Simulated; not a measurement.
Question: Neutral polonium is in [Hg] 6p4. All-electron calculation, scalar-relativistic Kohn-Sham, r2SCAN, spin-polarised, spherical densities, finite nucleus; meta-GGA in the generalised Kohn-Sham scheme; Fermi nuclear charge, rms radius of each element as measured or else 0.836 A^(1/3) + 0.57 fm. Program: a radial shooting solver on a logarithmic mesh with Libxc functionals. Open shells are filled with parallel spins first. One electron is removed from 6s, 6p, 5p, 5d in turn, with full relaxation. Which removal costs least, and what does each cost?

Answer: 6p 7.886 eV; 6s 20.346 eV; 5d 40.162 eV; 5p 115.86 eV. The 6p electron leaves first.

Run times: 5 timed runs behind this took 0.38 to 5.2 s of wall time each (median 0.4 s), on one thread (processor not recorded).
